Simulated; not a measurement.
Input (B3LYP-D3(BJ)/def2-TZVP):

Input:
```yaml
crystal:
  periodic: [false, false, false]
  atoms:
    - {symbol: Se, position_ang: [-1.25373206, -0.27853386, 0.28520800]}
    - {symbol: C, position_ang: [0.50173034, -0.24917504, 0.15539555]}
    - {symbol: Se, position_ang: [2.14485582, -0.34720387, 0.14605377]}
    - {symbol: H, position_ang: [-1.43434885, 0.80542497, -0.67691139]}
basis:
  gaussian:
    orbitals: def2-TZVP
hamiltonian:
  xc: b3lyp
  dispersion: d3bj
total_charge: 1
relax: {f_tol: 0.002, max_steps: 150}
```

End of the output:

```
the calculation of the forces begins
reference -131745.42951199 eV, -4841.5552343062 hartree; 37, 37 occupied and 96, 96 virtual orbitals, 1042 factors
relax step   8: F+E_penalty+E_count = -131745.62630055 eV  Δ(F+E_penalty+E_count) = -7.550e-8 eV  max|allowed force component| = 1.685e-4 eV/Å  Δτ_max = 0.0000 Å  (35 SCF iters, accepted)
integrals: 0.06 GiB planned
1042 factors; their error is unknown
mean field: 0.57 GiB planned
mean field -131745.42929988 eV, -4841.5552265113 hartree, gradient 1.3e-5 eV, S^2 0.000000; 1 other end points of the search recorded, 0 dependent functions left out
the calculation of the forces begins
reference -131745.42951199 eV, -4841.5552343062 hartree; 37, 37 occupied and 96, 96 virtual orbitals, 1042 factors
Total energy: -131745.62651266 eV, -4841.5624739472 hartree
Atom 0 at    -1.276935    -0.288130     0.295261 Å, force    -0.000081     0.000055    -0.000044 eV/Å
Atom 1 at     0.507443    -0.261616     0.166055 Å, force    -0.000098     0.000016    -0.000008 eV/Å
Atom 2 at     2.148755    -0.335684     0.135573 Å, force     0.000169    -0.000010    -0.000001 eV/Å
Atom 3 at    -1.420757     0.815943    -0.687143 Å, force     0.000011    -0.000060     0.000053 eV/Å
Dipole moment:    -0.044789     0.131652    -0.115511 e Å
```

It need not be the lowest isomer of its formula.
